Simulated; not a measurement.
Results at the PBE0-D4/def2-TZVP geometry: HOMO–LUMO gap (PBE/def2-TZVPP) 4.54 eV; HOMO–LUMO gap (PBE0/def2-TZVPP) 7.12 eV; HOMO energy (PBE/def2-TZVPP) -6.19 eV.

Each molecule was computed in one conformer, which needn't be the lowest.

Question: Which molecule gave them?
A. `[CH3][GeH2][CH2]Br`
B. `C[SiH2]BCCl`
C. `C=NC(C)(N)F`
D. `N=C(N)BCl`

Answer: C. The others give `N=C(N)BCl`: 2.62, 4.74, -5.89; `[CH3][GeH2][CH2]Br`: 5.20, 7.42, -6.36; `C[SiH2]BCCl`: 4.61, 6.83, -6.50.

Wall time of a run on species here: PBE0-D4/def2-TZVP vibrational analysis, 3.1 min. It ran on 2 threads of Arm Neoverse V1. Shared host; development build.
